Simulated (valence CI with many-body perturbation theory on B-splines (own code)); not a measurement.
# Rf XCII: electric-dipole lines

Calculated by relativistic CI+MBPT: three valence electrons over a frozen Dirac-Fock core [Ne], radial functions for each j: 11 s, 11 p, 10 d, 8 f, 5 g, 2 h, with the one-electron correlation potential Σ1 (screened to all orders), the two-electron term Σ2, the three-electron term Σ3, Breit, model QED; selected single and double excitations, second order for the rest, scaled by the run's own slope (own B-spline code, finite nucleus).

The last digits are not significant, and no measured levels were compared; by estimate large intervals hold to a few tenths of a per cent, small ones and those within an open d or f shell to about a per cent.

Lines 101 to 150 of 569 in falling wavelength, among levels below 70386 × 10³ cm⁻¹, chosen from the strongest by gf and those to the six lowest levels. Wavelengths and rates use the calculated energies. Electric multipoles are in the length gauge, E1 and E2 with the static RPA response of the core. Weak lines are less certain than strong ones. Lines between different terms over intervals too small for the method are left out, as are lines whose strength nearly cancels. The highest levels of a list are the least certain.

Levels are named by their leading jj configuration (3d3/2^4 stands for four electrons in 3d with j = 3/2), which in mixed levels can hold well under half, so a name can repeat and another be missing. Letters in brackets count levels of one name in rising energy.

| λ vac (nm) | Upper | Lower | A (s⁻¹) | log gf | Branch % |
| --- | --- | --- | --- | --- | --- |
| 1.691 | (3s 3d3/2 3d5/2) J=7/2 [a] | (3s 3p3/2 3d3/2) J=5/2 [b] | 2.04e+12 | -0.15 | 3.5 |
| 1.691 | (3p3/2 3d5/2^2) J=5/2 [b] | (3p3/2^2 3d5/2) J=5/2 [a] | 1.77e+12 | -0.34 | 2.8 |
| 1.689 | (3p3/2 3d5/2^2) J=3/2 [a] | (3p3/2^2 3d5/2) J=5/2 [a] | 1.81e+12 | -0.51 | 3.0 |
| 1.689 | (3d3/2 3d5/2^2) J=3/2 [b] | (3p3/2 3d3/2 3d5/2) J=1/2 [b] | 1.08e+12 | -0.74 | 2.3 |
| 1.689 | (3d3/2 3d5/2^2) J=5/2 [b] | (3p3/2 3d3/2 3d5/2) J=7/2 [c] | 6.14e+11 | -0.80 | 1.3 |
| 1.689 | (3p3/2 3d5/2^2) J=1/2 | (3p3/2^2 3d5/2) J=1/2 | 3.45e+12 | -0.53 | 5.5 |
| 1.688 | (3p3/2 3d3/2 3d5/2) J=1/2 [b] | (3p3/2^2 3d3/2) J=3/2 [b] | 2.05e+12 | -0.76 | 1.9 |
| 1.687 | (3d3/2^2 3d5/2) J=3/2 | (3p3/2 3d3/2^2) J=3/2 [a] | 9.96e+11 | -0.77 | 1.1 |
| 1.686 | (3p3/2 3d5/2^2) J=3/2 [b] | (3p3/2^2 3d5/2) J=5/2 [b] | 1.52e+12 | -0.59 | 2.4 |
| 1.686 | (3s 3d5/2^2) J=1/2 | (3s 3p3/2 3d5/2) J=3/2 [b] | 2.34e+12 | -0.70 | 41.9 |
| 1.685 | (3s 3p1/2 3d5/2) J=5/2 [b] | (3s 3p1/2 3p3/2) J=3/2 [b] | 1.02e+12 | -0.58 | 57.7 |
| 1.685 | (3p1/2 3p3/2 3d5/2) J=3/2 [b] | (3p1/2 3p3/2^2) J=1/2 | 8.18e+11 | -0.86 | 1.7 |
| 1.685 | (3p1/2 3d3/2 3d5/2) J=3/2 [a] | (3p1/2 3p3/2 3d3/2) J=3/2 [a] | 1.02e+12 | -0.76 | 36.7 |
| 1.685 | (3p1/2 3d3/2 3d5/2) J=1/2 | (3p1/2 3p3/2 3d3/2) J=1/2 [a] | 1.52e+12 | -0.89 | 71.1 |
| 1.685 | (3p1/2 3d3/2 3d5/2) J=7/2 [a] | (3p1/2 3p3/2 3d3/2) J=5/2 [a] | 1.11e+12 | -0.42 | 55.5 |
| 1.685 | (3s 3p3/2 3d5/2) J=5/2 [b] | (3s 3p3/2^2) J=3/2 | 2.98e+12 | -0.12 | 4.0 |
| 1.685 | (3s 3d3/2 3d5/2) J=3/2 [b] | (3s 3p3/2 3d3/2) J=3/2 [b] | 8.13e+11 | -0.86 | 0.8 |
| 1.684 | (3s 3d3/2 3d5/2) J=5/2 [a] | (3s 3p3/2 3d3/2) J=3/2 [a] | 1.54e+12 | -0.40 | 2.7 |
| 1.681 | (3p3/2^2 3d5/2) J=5/2 [b] | (3p3/2^3) J=3/2 | 3.52e+12 | -0.05 | 2.9 |
| 1.681 | (3p3/2 3d3/2 3d5/2) J=9/2 [b] | (3p3/2^2 3d3/2) J=7/2 | 3.04e+12 | 0.11 | 3.0 |
| 1.680 | (3p3/2 3d3/2 3d5/2) J=3/2 [b] | (3p3/2^2 3d3/2) J=1/2 | 1.72e+12 | -0.54 | 1.6 |
| 1.679 | (3d3/2 3d5/2^2) J=3/2 [a] | (3p3/2 3d3/2 3d5/2) J=3/2 [a] | 1.43e+12 | -0.62 | 2.9 |
| 1.678 | (3s 3d5/2^2) J=5/2 | (3s 3p3/2 3d5/2) J=3/2 [a] | 5.30e+11 | -0.87 | 11.8 |
| 1.678 | (3p1/2 3p3/2 3d5/2) J=5/2 [a] | (3s 3p3/2 3d3/2) J=5/2 [a] | 9.07e+11 | -0.64 | 4.3 |
| 1.676 | (3d3/2 3d5/2^2) J=7/2 [a] | (3p3/2 3d3/2 3d5/2) J=7/2 [a] | 1.03e+12 | -0.46 | 2.1 |
| 1.676 | (3s^2 3d5/2) J=5/2 | (3s^2 3p3/2) J=3/2 | 1.91e+12 | -0.32 | 100.0 |
| 1.676 | (3s 3p1/2 3d5/2) J=3/2 | (3s 3p1/2 3p3/2) J=3/2 [b] | 3.22e+11 | -1.27 | 9.1 |
| 1.674 | (3p1/2 3d3/2 3d5/2) J=5/2 [a] | (3p1/2 3p3/2 3d3/2) J=5/2 [a] | 6.36e+11 | -0.79 | 16.0 |
| 1.674 | (3d3/2 3d5/2^2) J=3/2 [b] | (3p3/2 3d3/2 3d5/2) J=5/2 [d] | 2.09e+12 | -0.45 | 4.4 |
| 1.673 | (3p3/2 3d5/2^2) J=3/2 [b] | (3p3/2^2 3d5/2) J=3/2 | 3.38e+12 | -0.25 | 5.3 |
| 1.673 | (3s 3p1/2 3d5/2) J=7/2 | (3s 3p1/2 3p3/2) J=5/2 | 1.58e+12 | -0.28 | 96.6 |
| 1.673 | (3d3/2 3d5/2^2) J=11/2 | (3p3/2 3d3/2 3d5/2) J=11/2 | 8.29e+11 | -0.38 | 1.9 |
| 1.671 | (3s 3p3/2 3d5/2) J=7/2 [a] | (3s 3p3/2^2) J=5/2 | 2.18e+12 | -0.14 | 54.9 |
| 1.670 | (3d3/2 3d5/2^2) J=1/2 | (3p3/2 3d3/2 3d5/2) J=1/2 [a] | 1.44e+12 | -0.92 | 2.9 |
| 1.668 | (3p1/2^2 3d5/2) J=5/2 | (3p1/2^2 3p3/2) J=3/2 | 1.07e+12 | -0.57 | 57.4 |
| 1.666 | (3p1/2 3p3/2 3d5/2) J=5/2 [b] | (3p1/2 3p3/2^2) J=3/2 | 2.19e+12 | -0.26 | 4.7 |
| 1.666 | (3p3/2 3d3/2 3d5/2) J=5/2 [c] | (3p3/2^2 3d3/2) J=3/2 [a] | 1.20e+12 | -0.52 | 1.1 |
| 1.665 | (3s 3p3/2 3d5/2) J=3/2 [b] | (3s 3p3/2^2) J=1/2 | 1.50e+12 | -0.60 | 1.9 |
| 1.664 | (3p1/2 3d3/2 3d5/2) J=5/2 [b] | (3s 3d3/2^2) J=3/2 | 6.13e+11 | -0.82 | 1.0 |
| 1.663 | (3s 3p1/2 3d5/2) J=5/2 [a] | (3s 3p1/2 3p3/2) J=3/2 [a] | 1.77e+12 | -0.36 | 95.3 |
| 1.660 | (3p1/2 3d3/2 3d5/2) J=7/2 [b] | (3p1/2 3p3/2 3d3/2) J=5/2 [b] | 1.29e+12 | -0.37 | 2.2 |
| 1.657 | (3d3/2 3d5/2^2) J=3/2 [b] | (3p3/2 3d3/2 3d5/2) J=3/2 [c] | 6.87e+11 | -0.95 | 1.4 |
| 1.657 | (3d3/2 3d5/2^2) J=7/2 [b] | (3p3/2 3d3/2 3d5/2) J=7/2 [b] | 1.49e+12 | -0.31 | 3.2 |
| 1.654 | (3p1/2 3p3/2 3d5/2) J=7/2 [b] | (3s 3p3/2 3d3/2) J=5/2 [a] | 1.93e+12 | -0.20 | 7.3 |
| 1.653 | (3p1/2 3d3/2 3d5/2) J=3/2 [b] | (3p1/2 3p3/2 3d3/2) J=1/2 [b] | 9.69e+11 | -0.80 | 1.5 |
| 1.651 | (3p1/2 3d5/2^2) J=1/2 | (3p1/2 3p3/2 3d5/2) J=3/2 [b] | 2.06e+12 | -0.77 | 45.0 |
| 1.650 | (3p3/2 3d3/2 3d5/2) J=3/2 [b] | (3p3/2^2 3d3/2) J=3/2 [a] | 1.04e+12 | -0.77 | 1.0 |
| 1.650 | (3s 3d3/2 3d5/2) J=3/2 [a] | (3s 3p3/2 3d3/2) J=1/2 [a] | 9.18e+11 | -0.82 | 2.2 |
| 1.650 | (3p1/2 3d5/2^2) J=7/2 | (3p1/2 3p3/2 3d5/2) J=7/2 [a] | 7.33e+11 | -0.62 | 20.4 |
| 1.646 | (3p1/2 3d5/2^2) J=3/2 | (3p1/2 3p3/2 3d5/2) J=3/2 [a] | 1.77e+12 | -0.54 | 44.7 |

(1) How does gf follow from A for the line at 1.653 nm?

Answers

(1) gf = 1.4992 × (2J+1)_upper × A / σ², with σ = 6048856 cm⁻¹ and 2J+1 = 4: gf = 0.159.

The run behind this took 77 s of wall time on one thread of Arm Neoverse V1. The host was shared, so the time is rough.
